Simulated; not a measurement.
Results of a calculation; reference values are marked as such.
Pd+, 45 electrons, occupied as [Kr] 4d(up 5, down 4). Level of theory: scalar-relativistic Kohn-Sham, SCAN, spin-polarised, spherical densities, finite nucleus; meta-GGA in the generalised Kohn-Sham scheme; Fermi nuclear charge, rms radius 4.5318 fm (a radial shooting solver on a logarithmic mesh with Libxc functionals).

X-ray form factor f0, the Fourier transform of the density (f0(0) = 45):

sin(theta)/lambda (1/angstrom)  f0 (electrons)
0.05                                    44.356
0.1                                     42.580
0.15                                    40.050
0.2                                     37.180
0.25                                    34.293
0.3                                     31.588
0.4                                     27.043
0.5                                     23.669
0.6                                     21.195
0.8                                     17.694
1                                       14.881
1.25                                    11.758
1.5                                      9.274
2                                        6.440

Timing: the calculation behind this took 0.25 s on one thread of Arm Neoverse N1. The host was shared with other jobs.
